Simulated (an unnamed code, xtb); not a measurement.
One start relaxed at several levels (xtb for GFN2-xTB, else the unnamed code in def2-TZVP; correlated levels with the program's default frozen cores; the unnamed code runs restricted): Ga2(mu-H)2H4 (drawn with each bridging H joined to one Ga only: 1 Ga–Ga, 6 Ga–H; "formed" below is relative to this drawing, and the intact doubly bridged molecule has 8 Ga–H), every atom displaced at random, sigma 0.10 A.

```xyz
8

Ga    -0.1936     0.8189    -0.7677
Ga     0.1533    -0.8669     0.9218
H     -1.0721     0.0849     0.3879
H      0.2178     2.3293    -0.4554
H     -0.6449     0.7196    -2.3334
H      1.1048    -0.3198    -0.3442
H      0.6501    -0.5531     2.3704
H     -0.2154    -2.2127     0.2205
```
Charge 0, spin multiplicity 1.

MP2 started from a stationary point reached with PBE0/def2-TZVP. Bonds are judged by distance (1.2 times the sum of covalent radii, 1.32 for bridging hydrogen, 1.5 where pieces are held stiffly; atoms across a flat four-ring of two O, N, S or halogen bridges, and doubly bridged s-block atoms, are not joined).

| level | first stationary point | lowering from it (kcal/mol) | final structure | point group | Ga–Ga bonds (Å) | Ga–H bonds (Å) | lowest mode (cm⁻¹) | rough cost (core-s, shared machine) |
|---|---|---|---|---|---|---|---|---|
| GFN2-xTB | minimum | 0.0 | bridges opened, each bridging H left on one Ga only, not the one drawn (bonds: 1 Ga–Ga, 6 Ga–H) | C2 | 2.697 | 1.560 to 1.644 | 130 | - |
| PBE | minimum | 0.0 | formed Ga–H, Ga–H (bonds: 1 Ga–Ga, 8 Ga–H) | D2h | 2.609 | 1.562 to 1.764 | 206 | 100 |
| PBE0 | minimum | 0.0 | formed Ga–H, Ga–H (bonds: 1 Ga–Ga, 8 Ga–H) | D2h | 2.591 | 1.554 to 1.755 | 212 | 200 |
| MP2 | minimum | 0.0 | formed Ga–H, Ga–H (bonds: 1 Ga–Ga, 8 Ga–H) | D2h | 2.570 | 1.545 to 1.743 | 219 | 400 (from a pre-relaxed start) |
